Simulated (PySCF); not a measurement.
Trends in electronic spectra. Method: TDDFT PBE0/def2-SVPD, vertical, gas phase, core orbitals frozen in the response (PySCF 2.14.0, density-fitted response routines). Geometries: GFN2-xTB; one conformer of each isolated species. Triplets are in the Tamm–Dancoff approximation.

Question: Rank by computed lowest singlet excitation energy, highest first.
A. `O=C(Cl)c1ccccc1`
B. `c1cc(ccc(=O)c1)Cl`
C. `C=NCCC(=O)NC`
D. `CC[C@@H]1CO[C@@H](F)O1`
E. `CCCc1ncns1`
F. `CCOC(=O)[C@H](C)F`

Answer: D (7.75 eV), F (5.90 eV), E (5.18 eV), C (4.97 eV), A (4.47 eV), B (3.47 eV).

```json
{"SMILES": "CC[C@@H]1CO[C@@H](F)O1", "S1 (eV)": "7.75", "gap (eV)": "8.82", "T1 (eV)": "7.64", "first f ≥ 0.01 (nm)": "142", "LUMO (eV)": "0.58", "α (au)": "66.5", "S1 mainly": "H→L (88%)"}
{"SMILES": "CCOC(=O)[C@H](C)F", "S1 (eV)": "5.90", "gap (eV)": "8.13", "T1 (eV)": "5.36", "first f ≥ 0.01 (nm)": "155", "LUMO (eV)": "-0.07", "α (au)": "68.8", "S1 mainly": "H→L (96%)"}
{"SMILES": "CCCc1ncns1", "S1 (eV)": "5.18", "gap (eV)": "6.49", "T1 (eV)": "3.94", "first f ≥ 0.01 (nm)": "218", "LUMO (eV)": "-1.26", "α (au)": "86.9", "S1 mainly": "H-1→L (99%)"}
{"SMILES": "C=NCCC(=O)NC", "S1 (eV)": "4.97", "gap (eV)": "6.08", "T1 (eV)": "4.17", "first f ≥ 0.01 (nm)": "188", "LUMO (eV)": "-0.94", "α (au)": "81.5", "S1 mainly": "H-2→L (89%)"}
{"SMILES": "O=C(Cl)c1ccccc1", "S1 (eV)": "4.47", "gap (eV)": "5.76", "T1 (eV)": "3.63", "first f ≥ 0.01 (nm)": "260", "LUMO (eV)": "-2.31", "α (au)": "97.4", "S1 mainly": "H-2→L (94%)"}
{"SMILES": "O=c1cccc(Cl)cc1", "S1 (eV)": "3.47", "gap (eV)": "4.39", "T1 (eV)": "2.26", "first f ≥ 0.01 (nm)": "334", "LUMO (eV)": "-2.74", "α (au)": "103.7", "S1 mainly": "H-1→L (99%)"}
```

H and L stand for HOMO and LUMO.

Mean S1 by what the SMILES shows (count): a double or triple bond but no aromatic ring 5.44 eV (2); an aromatic ring 4.37 eV (3).

Time and hardware: 6 timed runs behind this (TDDFT PBE0/def2-SVPD; inputs of 14 to 18 atoms) took 38 to 69 s of wall time each (median 47 s), on one thread of various Arm Neoverse and Intel Xeon processors (where recorded). Some hosts were shared with other jobs.
